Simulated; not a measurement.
## Two structures, one formula

The two ends of one reaction step of CH6ClMgN, singlet (PBE0-D4/def2-TZVP).

A:

Mg1  (-0.943, 0.195, -1.308)
H2  (0.648, -1.324, -1.888)
Cl3  (-1.702, -0.070, -3.348)
H4  (0.871, -1.198, -1.178)
N5  (-0.558, 0.652, 0.479)
C6  (0.478, 0.208, 1.384)
H7  (-1.146, 1.326, 0.950)
H8  (1.132, -0.527, 0.901)
H9  (1.136, 1.022, 1.722)
H10  (0.084, -0.284, 2.285)
(Å)

B:

| atom | x (Å) | y (Å) | z (Å) |
| --- | --- | --- | --- |
| Mg1 | -0.3243 | -0.5062 | -1.7312 |
| H2 | 0.9712 | -1.0898 | -2.6842 |
| Cl3 | -2.5267 | -0.3948 | -1.3428 |
| H4 | 1.2783 | 0.9957 | -0.0958 |
| N5 | 0.3268 | 0.6529 | -0.0139 |
| C6 | 0.1722 | -0.1224 | 1.2284 |
| H7 | -0.2789 | 1.4673 | 0.0271 |
| H8 | 0.8264 | -0.9948 | 1.1932 |
| H9 | 0.4154 | 0.4578 | 2.1216 |
| H10 | -0.8604 | -0.4658 | 1.2977 |

Program: an electronic-structure code. Basis: def2-TZVPP. Cores are frozen in the correlated methods. The outer core shell of Li, Na, Mg and K is correlated. The def2 sets are not built for correlating such inner shells, so the correlated values are less sure here. B3LYP uses VWN-RPA correlation.

Question: Which structure is lower at CCSD(T), and by how much? (Judge from chemistry; the value comes from the calculation.)

Answer: Computed: B, by 17.76 kcal/mol (electronic energy, against the other). By their contacts, A is a complex of CH₄ClMgN ([CH3][NH][Mg][Cl]) + H₂ and B is CH₆ClMgN ([CH3][NH2][MgH][Cl]).

All methods give the same order:

```
      method  E(B) − E(A) (kcal/mol)
       SPW92                  -19.08
      PBE-D4                  -17.04
     BLYP-D4                  -16.05
   r2SCAN-D4                  -17.35
      B97M-V                  -23.32
     PBE0-D4                  -19.11
    B3LYP-D4                  -17.86
  r2SCAN0-D4                  -18.88
    BHLYP-D4                  -20.27
CAM-B3LYP-D4                  -19.05
     wB97X-V                  -19.22
     wB97M-V                  -18.74
      B2PLYP                  -16.80
    PBE-QIDH                  -18.58
  RPA on PBE                  -17.93
          HF                  -22.95
         MP2                  -15.50
        CCSD                  -18.61
     CCSD(T)                  -17.76
```

T1 diagnostic: at most 0.009.

Labels in which every atom is bracketed show which atoms are joined, not bond orders.

For scale, one of the runs: CCSD(T)/def2-TZVPP, 220 basis functions, launched by `dft run in.yaml --threads 4 --pin off --events-out ev --progress --plain --max-ram 9574MiB`. Time: 52 s of wall clock on 4 CPU threads of a Oxide Virtual Turin-like; the host was shared. Peak host memory: 3.7 GiB.
